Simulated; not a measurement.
The numbers below are computed, except where a source is named.
Polarisability of the curium ion Cm3+, [Rn] 5f7, at imaginary frequency. Code: a radial shooting solver on a logarithmic mesh with Libxc functionals. Model: scalar-relativistic Kohn-Sham, exchange-only LDA, spin-polarised, spherical densities, finite nucleus; open shells are filled with parallel spins first (spin-orbit coupling, left out, can overturn this in heavy ions); Fermi nuclear charge, rms radius 5.8153 fm. Response by self-consistent Sternheimer equations with the Hartree and adiabatic exchange-only LDA kernel, the relativistic mass of each level held fixed and spin-orbit coupling left out.

w (hartree)  alpha1(iw) (bohr^3)
0.00266                    8.649
0.0143                     8.645
0.0360                     8.623
0.0697                     8.553
0.118                      8.389
0.186                      8.081
0.280                      7.596
0.413                      6.934
0.605                      6.080
0.892                      4.989
1.35                       3.686
2.12                       2.353
3.59                       1.238
6.94                      0.4827
17.5                      0.1102

Static values: alpha1 = 8.649 bohr^3 (1.282 angstrom^3; uncoupled 18.67). C6 = 62.54, triple-dipole C9 = 360.7 atomic units. One-pole (London) frequency 4 C6 / (3 alpha1^2) = 1.115 hartree, against 1.139 for minus the highest occupied eigenvalue.

The calculation behind this took 1.8 s of wall time on one thread (processor not recorded).
